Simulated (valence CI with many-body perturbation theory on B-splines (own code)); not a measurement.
**Pa26+ in brief**

Method: configuration interaction combined with many-body perturbation theory (CI+MBPT): five valence electrons over a frozen Dirac-Fock core [Kr] 4d10 4f14, a basis of 11 s, 11 p, 10 d, 8 f, 5 g, 2 h functions for each j, with the one-electron correlation potential Σ1, the two-electron term Σ2, the three-electron term Σ3, Breit, model QED; selected CI, second order for the rest, scaled by the run's own slope (own B-spline code, finite nucleus).

The last digits are not significant, and no measured levels were compared; by estimate large intervals hold to a few tenths of a per cent, small ones and those within an open d or f shell to about a per cent. The list stops below the first excitations out of the core.

Levels are named by their leading jj configuration (3d3/2^4 stands for four electrons in 3d with j = 3/2), which in mixed levels can hold well under half, so a name can repeat and another be missing.

Rates and lifetimes use the calculated energies. Strong lines usually hold to 10 to 20 %, long lifetimes can be off by a factor of two.

Q: What is the ground level?

A: (5s^2 5p1/2^2 5p3/2) J=3/2, composition 47 % 5s2.5p3 2P° + 26 % 5s2.5p3 2D° + 26 % 5s2.5p3 4S°, g = 1.362.

Q: Among levels below 141.59 eV, which E1 lines absorb most strongly from the ground level?

A: to (5s 5p1/2^2 5p3/2^2) J=3/2 at 9.287 nm, f = 0.454; to (5s 5p1/2^2 5p3/2^2) J=5/2 at 9.920 nm, f = 0.369; to (5s^2 5p1/2^2 5d5/2) J=5/2 at 10.85 nm, f = 0.298.

Q: Where does the other parity begin?

A: At (5s^2 5p1/2^2 5d3/2) J=3/2, 100.39 eV.

Q: What is the ionisation energy?

A: 770.69 eV; NIST lists 790 ± 40 eV (theoretical).

Q: How well does LS coupling describe the low levels?

A: Among the lowest 10 levels the leading LS term, summed over configurations, holds 59 % on average. For single configurations the figures are 57 % in LS and 94 % in jj coupling. Terms mix most in the J = 5/2 level at 114.23 eV, where the leading one holds 31 %.

Cost: the calculation behind this took 2.9 min of wall time on one thread of Intel Xeon Platinum 8259CL (Skylake/Cascade Lake). The host was shared with other jobs.
